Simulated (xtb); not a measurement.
xtb input:

```bash
xtb mol.xyz --gfn 2 --ohess tight --chrg 0 --uhf 1
```
mol.xyz:
```
10

F     -2.30457146     0.42032231     0.36071921
C     -1.29260918    -0.41312689     0.46680523
F     -1.81899951    -1.66215606     0.39994763
C     -0.28179657    -0.15500143    -0.55092931
C      1.08033257     0.31978446    -0.23827621
F      1.08771435     1.59454451     0.07851145
F      1.62730202    -0.33282773     0.75338876
F      1.89089954     0.14778338    -1.34918506
H     -0.89295513    -0.31407181     1.49617846
H     -0.54259192    -0.28967690    -1.59586951
```

Question: Which total energy does the run end on?

Answer: -31.02500 Eh (GFN2-xTB).
